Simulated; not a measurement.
Basis-set extrapolation for C₆H₆O₃ (`COC(=O)c1ccco1`) (PBE0-D4/def2-TZVP geometry, frozen core). Multiplicity 1, RHF reference.

```csv
,def2-TZVPP,def2-QZVPP
HF,-455.452446,-455.472284
MP2 correlation,-1.640789,-1.757219
CCSD(T) correlation,-1.739636,not run
```

Energies in hartree. Use E(X) = E(∞) + A·exp(−7.88·√X) for Hartree–Fock and E(X) = E(∞) + B·X^(−2.97) for correlation, with X = 3 and 4, and add CCSD(T) minus MP2 of the smaller set to the MP2 limit.

**Question.** What is the CCSD(T) energy at the basis-set limit?

**Answer.** HF limit: -455.472284 + (-0.019838) × 0.13774 = -455.47502. MP2 limit: -1.757219 + (-0.116430) × 0.74074 = -1.84346. Higher-order term: -1.739636 − (-1.640789) = -0.09885. Total: -457.41733 hartree, 141.3 kcal/mol below CCSD(T)/def2-TZVPP.

Wall-clock time of a run on this molecule: PBE0-D4/def2-TZVP vibrational analysis, 2.6 min. It ran on one NVIDIA H100 GPU, with 2 threads of AMD EPYC 7R13. Shared host and GPU; development build.
